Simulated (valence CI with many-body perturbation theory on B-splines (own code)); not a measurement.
**Valence orbitals of Ac40+**

Computed by configuration interaction combined with many-body perturbation theory (CI+MBPT): three valence electrons over a frozen Dirac-Fock core [Kr] 4d10, radial functions for each j: 8 s, 8 p, 9 d, 9 f, 6 g, 3 h, 2 i, with the one-electron correlation potential Σ1 (screened to all orders), the two-electron term Σ2, the three-electron term Σ3, Breit, model QED; selected single and double excitations, second order for the rest (own B-spline code, finite nucleus).

The last digits are not significant, and no measured levels were compared; by estimate large intervals hold to a few tenths of a per cent, small ones and those within an open d or f shell to about a per cent. Core correlation moves these levels by up to 7200 cm⁻¹, and in measured spectra 5 to 20 % of such shifts remained as error; rates that hang on mixing are uncertain with them. Only levels of the ground parity were solved; by the run's estimate the other parity begins above the list, which can be wrong where configurations are misplaced.

These are the spectroscopic orbitals of the CI (the correlating ones are not listed), shaped by the core and the other valence electrons. h is the expectation value of the core's Dirac-Fock operator, without the valence repulsion; Σ1 is computed up to l = 3 at one energy for each symmetry, that of its lowest orbital but kept below the first core excitation, so for empty shells it is not the orbital's own correlation shift; Breit and QED include the response of the core.

```csv
Orbital,h (hartree),Σ1 (cm⁻¹),Breit (cm⁻¹),QED (cm⁻¹),⟨r⟩ (bohr)
5s1/2,-57.57,-21592,9716,7622,0.5791
6s1/2,-36.607,-7344,4698,3730,0.9117
7s1/2,-25.404,-3664,2676,2167,1.312
5p1/2,-55.014,-20466,14688,670,0.5881
6p1/2,-35.274,-7433,7530,351,0.9239
7p1/2,-24.613,-3748,4294,206,1.333
5p3/2,-51.76,-16155,7681,1126,0.6276
6p3/2,-33.609,-6425,4047,599,0.9711
7p3/2,-23.641,-3349,2664,354,1.389
5d3/2,-47.788,-16197,5883,-402,0.6368
6d3/2,-31.493,-6722,3217,-212,0.9937
7d3/2,-22.379,-3576,1927,-125,1.425
5d5/2,-47.125,-15277,3784,-92.5,0.6470
6d5/2,-31.143,-6399,2045,-44.6,1.006
7d5/2,-22.17,-3416,1246,-24.9,1.439
4f5/2,-71.681,-33059,3832,-1235,0.3178
5f5/2,-42.509,-15696,1838,-387,0.6430
4f7/2,-71.209,-32021,316,-874,0.3213
5f7/2,-42.325,-15291,505,-258,0.6465
5g7/2,-38.399,,-158,-145,0.6179
5g9/2,-38.353,,-615,-100,0.6193
```

Among the shells of the start configuration 4f3, Σ1 is largest in size for 4f5/2, where it is 0.21 % of h.

Lowest root of each symmetry, sizes in configuration state functions:

```tsv
J	Parity	Roots	Reference	Variational	Second order	Change by selected CI (cm⁻¹)	Change by second order (cm⁻¹)
1/2	odd	2	26	3456	1286	-5076	-1
3/2	odd	6	49	6792	1968	-4399	-1
5/2	odd	7	62	9038	8113	-4944	-1
7/2	odd	7	64	9804	9235	-3729	-2
9/2	odd	7	55	9580	2647	-2773	-1
11/2	odd	5	42	8202	2507	-2406	-1
13/2	odd	3	26	6356	2177	-2801	-1
15/2	odd	3	16	4959	1277	-3089	-1
17/2	odd	1	6	2901	1257	-3519	-1
```

Timing: the run behind this took 1.8 min of wall time on one thread of Arm Neoverse V1. The host was shared with other jobs.
